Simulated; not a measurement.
Computed with an electronic-structure code on PBE0-D4/def2-TZVP structures; ΔE is electronic, products minus reactants. CCSD(T)/CBS is the MP2 limit (def2-TZVPP, def2-QZVPP) plus CCSD(T) − MP2 in def2-TZVPP, frozen cores. This one scheme is used for every species. DFT in def2-TZVPP. B3LYP here is the variant with VWN-RPA as its local correlation; programs differ in this. Each species was taken in one conformer, which may not be the lowest.

Consider the substitution at a C–B bond: `NCBO` + NH₃ → `NCN` + `BO`.

`NCBO`:

Z-matrix (Å, degrees):
```
C
B 1 1.581
N 1 1.470 2 109.5
H 1 1.098 2 113.0 3 -128.3
H 1 1.098 2 106.3 3 117.2
O 2 1.344 1 117.0 3 -10.3
H 2 1.199 1 124.0 3 171.3
H 3 1.012 1 110.6 2 -88.7
H 3 1.011 1 112.1 2 152.2
H 6 0.977 2 106.4 1 -0.2
```

NH₃:

Cartesian coordinates in Å:
```
N 0.132 -0.167 0.185
H 0.632 0.701 0.039
H 0.037 -0.611 -0.720
H -0.801 0.076 0.496
```

`NCN`:

```xyz
9

N    -0.953    0.185   -0.925
C    -0.291    0.240    0.352
N     1.113   -0.154    0.301
H    -0.380    0.646   -1.622
H    -1.076   -0.774   -1.227
H    -0.890   -0.357    1.054
H    -0.318    1.273    0.712
H     1.592    0.101    1.157
H     1.202   -1.159    0.198
```

`BO`:

Z-matrix (Å, degrees):
```
B
O 1 1.348
H 1 1.196 2 116.8
H 1 1.202 2 120.7 3 -180.0
H 2 0.961 1 113.5 3 180.0
```

```csv
level,ΔE (eV)
r2SCAN,0.80
B3LYP,0.71
SCS-MP2/def2-TZVPP,0.71
MP2/CBS(def2),0.80
```

Task: What does CCSD(T)/CBS give? (Best estimate.)

Result: Computed: +0.78 eV. The listed levels differ from it by 0.02, -0.07, -0.07, 0.02 eV.

Largest T1 diagnostic among the species: 0.014.

In def2-TZVPP, CCSD(T) changes the Hartree–Fock value by +0.19 eV (the triples alone add +0.02 eV) and MP2 changes it by +0.21 eV.

CCSD(T)/CBS has its own doubt, a few kJ/mol and more with outer-core shells, so smaller differences from it don't rank the levels.

Wall times of runs on species here (4 to 10 atoms): PBE0-D4/def2-TZVPP single point (4 runs), 0.46 to 2.5 s each on 2 threads; PBE0-D4/def2-TZVP relaxation (4 runs), 2.4 to 34 s each on 2 threads; PBE0-D4/def2-TZVP vibrational analysis (3 runs), 7.5 to 65 s each on 2 threads; CCSD(T)/def2-QZVPP single point (3 runs), 10 to 37 s each on 2 threads, plus one NVIDIA H100 GPU for one of the runs. They ran on AMD EPYC 7R13 or Arm Neoverse V1 (where recorded). Some hosts and some GPUs were shared, and the program was a development build.
